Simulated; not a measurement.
The gradient vanishes at this geometry of [GaH2]+ (point group D∞h).

```xyz
3

Ga     0.0000     0.0000     0.0001
H      0.2648    -1.4931     0.1041
H     -0.2648     1.4931    -0.1041
```
Charge +1, spin multiplicity 1.

Question: Is this stationary point a minimum or a saddle point for r2SCANh/def2-TZVP, unrestricted? Give the evidence from the Hessian.

Answer: Minimum. Harmonic wavenumbers (cm⁻¹): 687, 687, 2116, 2206. No other multiplicity that converged ends lower. At this point <S²> = 0.00.
